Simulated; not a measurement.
Reactions of `FC=C([SiH3])CF`.

Gas-phase electronic energies from the program, PBE0-D4/def2-TZVP geometries. CBS: MP2 limit from def2 TZ/QZ plus the TZ coupled-cluster correction, frozen cores. This one scheme is used for every species. Double bonds are as drawn, so ΔE can hold a change between cis and trans. Each species was taken in one conformer, which may not be the lowest.

Order these by ΔE at CCSD(T)/CBS, lowest first. (Estimate.)
A. `F/C=C(\[SiH3])CF` + `N#CO` → `N#COCF` + `F/C=C/[SiH3]`
B. `F/C=C(\[SiH3])CF` + `OC(F)[SiH3]` → `FC([SiH3])O[SiH3]` + `F/C=C\CF`
C. `F/C=C(\[SiH3])CF` + `NC=O` → `O=CN[SiH3]` + `F/C=C\CF`
D. `F/C=C(\[SiH3])CF` + `O[CH2][AlH][Cl]` → `[SiH3]O[CH2][AlH][Cl]` + `F/C=C\CF`
E. `F/C=C(\[SiH3])CF` + `OBCF` → `OBC(F)[SiH3]` + `F/C=C\CF`
F. `F/C=C(\[SiH3])CF` + `OCCCF` → `FCCCOCF` + `F/C=C/[SiH3]`

D (-0.99 eV), B (-0.83 eV), C (-0.52 eV), F (-0.02 eV), E (+0.12 eV), A (+0.23 eV).

Largest T1 diagnostic: 0.016, for `NC=O`.

Wall-clock times of runs on species here: PBE0-D4/def2-TZVP vibrational analysis (8 runs), 7 s to 3.1 min each. They ran on 2 to 4 threads of various AMD EPYC, Arm Neoverse and Intel Xeon processors (where recorded). Some shared hosts; development build.
